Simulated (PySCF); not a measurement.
Geometry (Å), X unknown:
```
atom      x      y      z
  X1   1.31  -0.51   1.07
  H2   2.03   1.03   1.35
  H3   1.64  -2.12   1.57
  O4  -0.84  -0.23   1.14
  C5  -1.48   0.68   1.98
  X6  -1.38  -0.58  -0.94
  H7  -1.92  -2.20  -1.07
  H8  -1.90   0.94  -1.57
  O9   0.79  -0.59  -1.04
 C10   1.52   0.04  -2.06
 H11  -2.03   0.16   2.79
 H12  -2.21   1.31   1.43
 H13  -0.76   1.38   2.46
 H14   1.93  -0.70  -2.76
 H15   2.36   0.62  -1.65
 H16   0.89   0.74  -2.64
```

Total charge 0, multiplicity 1, PBE0-D3(BJ)/def2-SVP geometry.

GIAO shieldings of the other atoms, PBE0, x2c-TZVPall-2c with free s on X and pcSseg-1 elsewhere, two-component X2C with screened spin–orbit coupling, gas phase (PySCF).

```
                  atoms  spin-free (ppm)  with spin–orbit (ppm)
                  O4/O9            324.1                  328.1
                 C5/C10            126.8                  127.3
            H2/H3/H7/H8            26.00                  23.03
H11/H12/H13/H14/H15/H16            27.52                  27.50
```

The difference holds spin–orbit coupling.

Problem. What is X, and roughly what is its own shielding with spin–orbit coupling?

Solution. X is indium (In); σ = 3812 ppm at X1. The compound is (H2In-mu-OMe)2.

Of two timed runs behind this (inputs of 16 atoms), the shorter needed 2.7 min of wall time and the longer 8.9 min, on one thread of Arm Neoverse V1. The hosts were shared with other jobs.
